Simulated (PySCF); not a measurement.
H3ClS3Si (SMILES S[Si](S)(S)Cl), singlet, geometry from GFN2-xTB; B3LYP/6-31G, C-PCM(toluene) (PySCF).

Here is a job for PySCF.
```python
from pyscf import gto, scf, dft, solvent

mol = gto.Mole()
mol.atom = '''
    S    -0.336080   -1.918141   -0.890119
    Si   -0.041354    0.016306    0.018878
    S     1.466183   -0.173217    1.550752
    S     0.688049    1.374475   -1.490615
    Cl   -1.777434    0.700829    0.811394
    H    -0.155242   -2.614519    0.220286
    H     1.879552    1.081946    1.484928
    H    -0.019403    0.860340   -2.483500
'''
mol.basis = '6-31g'
mol.charge = 0
mol.spin = 0
mol.verbose = 3
mol.build()

mf = dft.RKS(mol)
mf.xc = 'b3lyp'
mf = mf.PCM()
mf.with_solvent.method = 'C-PCM'
mf.with_solvent.eps = 2.3741
mf.kernel()
mf.analyze()
```

The log (banner, timings and long lists left out). The charges that `analyze()` prints under "Mulliken" are by default taken in meta-Löwdin orthogonalised orbitals, so they differ from plain Mulliken charges:

```
WARN: PCM is an experimental feature. It is still in testing.
Features and APIs may be changed in the future.

converged SCF energy = -1946.03016487405
**** MO energy ****
MO #1   energy= -101.540159389186  occ= 2
MO #2   energy= -88.8808201278981  occ= 2
MO #3   energy= -88.8807995126497  occ= 2
MO #4   energy= -88.8807897392341  occ= 2
MO #5   energy= -66.2477436242602  occ= 2
MO #6   energy= -9.47845490104238  occ= 2
MO #7   energy= -7.96685946670444  occ= 2
MO #8   energy= -7.96682716959045  occ= 2
MO #9   energy= -7.96681469338067  occ= 2
MO #10  energy= -7.23989305547334  occ= 2
MO #11  energy= -7.23119457979593  occ= 2
MO #12  energy= -7.23119292229517  occ= 2
MO #13  energy= -5.92999838252581  occ= 2
MO #14  energy= -5.92997685583712  occ= 2
MO #15  energy= -5.92997147783245  occ= 2
MO #16  energy= -5.92645744133154  occ= 2
MO #17  energy= -5.92643851106477  occ= 2
MO #18  energy= -5.92642995875411  occ= 2
MO #19  energy= -5.91889072999677  occ= 2
MO #20  energy= -5.9188733433513   occ= 2
MO #21  energy= -5.91886701993003  occ= 2
MO #22  energy= -5.41466408896157  occ= 2
MO #23  energy= -3.77265000178651  occ= 2
MO #24  energy= -3.77151171404751  occ= 2
MO #25  energy= -3.77151118991452  occ= 2
MO #26  energy= -0.87912463086073  occ= 2
MO #27  energy= -0.802276930556089 occ= 2
MO #28  energy= -0.771063842141552 occ= 2
MO #29  energy= -0.771042922402067 occ= 2
MO #30  energy= -0.552206062472187 occ= 2
MO #31  energy= -0.464333743630785 occ= 2
MO #32  energy= -0.464318984015565 occ= 2
MO #33  energy= -0.442793397958953 occ= 2
MO #34  energy= -0.378634756428221 occ= 2
MO #35  energy= -0.378629535610491 occ= 2
MO #36  energy= -0.376330451890925 occ= 2
MO #37  energy= -0.332116204557845 occ= 2
MO #38  energy= -0.332109434612743 occ= 2
MO #39  energy= -0.305632372579985 occ= 2
MO #40  energy= -0.280190777783067 occ= 2
MO #41  energy= -0.280183428627975 occ= 2
MO #42  energy= -0.0459384119837958 occ= 0
MO #43  energy= -0.00773572581606101 occ= 0
MO #44  energy= -0.00771844348944735 occ= 0
MO #45  energy= -2.51307991879779e-05 occ= 0
MO #46  energy= 0.0353136264754936 occ= 0
MO #47  energy= 0.0622752721032257 occ= 0
MO #48  energy= 0.0623161494262752 occ= 0
MO #49  energy= 0.200176625112058  occ= 0
 ** Mulliken atomic charges  **
charge of    0S =     -0.25962
charge of    1Si =      0.62451
charge of    2S =     -0.25957
charge of    3S =     -0.25949
charge of    4Cl =     -0.25086
charge of    5H =      0.13507
charge of    6H =      0.13503
charge of    7H =      0.13492
Dipole moment(X, Y, Z, Debye):  0.56310, -0.22186, -0.25488
```
